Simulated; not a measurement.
Reaction (cleavage of the Si–Si bond): `CB[SiH2][SiH2][AlH2]` + PH₃ → `[AlH2][SiH2]P` + `CB[SiH3]`

Program: an electronic-structure code. Geometries: PBE0-D4/def2-TZVP. ΔE: electronic, gas phase. CCSD(T)/CBS adds triple-zeta CCSD(T) − MP2 to the extrapolated MP2 energy (def2 sets, frozen cores). This one scheme is used for every species. Each species was taken in one conformer, which may not be the lowest.

```tsv
species	CCSD/def2-SVP energy (Eh)
`CB[SiH2][SiH2][AlH2]`	-888.39261
PH₃	-342.52491
`[AlH2][SiH2]P`	-875.13361
`CB[SiH3]`	-355.78327
```

(1) Work out ΔE.

Largest T1 diagnostic among the species: 0.014.

## Answers

(1) ΔE = (-875.13361) + (-355.78327) − (-888.39261) − (-342.52491) = 0.00064 Eh = +1.7 kJ/mol. CCSD(T)/CBS gives +2.3 kJ/mol.

The D4 term adds +12.2 kJ/mol with B3LYP and +7.0 kJ/mol with PBE0; it sums over pairs of atoms, weighted by their polarisabilities, and B3LYP, whose exchange is more repulsive, gets the larger term. In def2-TZVPP, CCSD(T) changes the Hartree–Fock value by +28.0 kJ/mol (the triples alone add +4.3 kJ/mol) and MP2 changes it by +25.1 kJ/mol.

B3LYP here is the variant with VWN-RPA as its local correlation; programs differ in this.

Wall times of runs on species here (4 to 15 atoms): CCSD(T)/def2-SVP single point (4 runs), 0.2 to 9 s each; PBE0-D4/def2-TZVP vibrational analysis (4 runs), 8.5 s to 5.3 min each. They ran on 2 to 4 threads of Arm Neoverse V2 or Intel Xeon Platinum 8581C (where recorded). Some hosts were shared, and the program was a development build.
